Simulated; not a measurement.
The numbers below are computed, except where a source is named.
Problem. All-electron atom: Fm XIII in [Xe] 4f14 5d9 5f6 6s2 6p3 (not the ground configuration). Level of theory: scalar-relativistic Kohn-Sham, LDA (Slater exchange, Perdew-Wang correlation), spin-polarised, spherical densities, finite nucleus; open shells are filled with parallel spins first (spin-orbit coupling, left out, can overturn this in heavy ions); Fermi nuclear charge, rms radius 5.89 fm (estimated from 0.836 A^(1/3) + 0.57 fm) (a radial shooting solver on a logarithmic mesh with Libxc functionals). Some entries of the table are withheld. Estimate them.

orbital  occ.  eigenvalue (eV)  r(max) (bohr)  <r> (bohr)
1s up       1        -142687.1       0.006926     0.01201
1s down     1        -142686.9       0.006926     0.01201
2s up       1        -27760.75        0.04228     0.05035
2s down     1        -27760.24        0.04228     0.05035
2p up       3        -22372.77        0.03709     0.04812
2p down     3        -22372.23        0.03709     0.04812
3s up       1        -7362.103         0.1204      0.1302
3s down     1        -7360.543         0.1204      0.1302
3p up       3        -5894.485         0.1253      0.1364
3p down     3        -5892.845         0.1253      0.1364
3d up       5        -4778.808         0.1029      0.1247
3d down     5        -4777.350         0.1029      0.1246
4s up       1        -2128.907         0.2669      0.2794
4s down     1        -2127.495         0.2670      0.2794
4p up       3        -1650.623         0.2895      0.3047
4p down     3        -1649.251         0.2895      0.3047
4d up       5        -1225.803         0.2918      0.3147
4d down     5        -1224.283         0.2919      0.3146
4f up       7        -796.3731         0.2490      0.3041
4f down     7        -794.5001         0.2491      0.3038
5s up       1        -661.6182         0.5416      0.5631
5s down     1        -656.3437         0.5406      0.5617
5p up       3        -505.5730         0.6051      0.6347
5p down     3        -499.4131         0.6038      0.6329
5d up       5        -356.2909         0.6696      0.7183
5d down     4        -349.4888         0.6676      0.7159
6s up       1        -255.4401          1.070       1.108
6s down     1        -248.1281          1.070       1.112
5f up       6        -213.5172         0.7690      0.8702
6p up       3        -206.3093            (1)         (2)
5f down     0        -206.2216         0.7654      0.8691
6p down     0        -199.6090            (3)         (4)

Solution. 
(1) 6p up r(max) (bohr): 1.227
(2) 6p up <r> (bohr): 1.270
(3) 6p down r(max) (bohr): 1.231
(4) 6p down <r> (bohr): 1.281

The calculation behind this took 0.64 s (wall time) on one thread (processor not recorded).
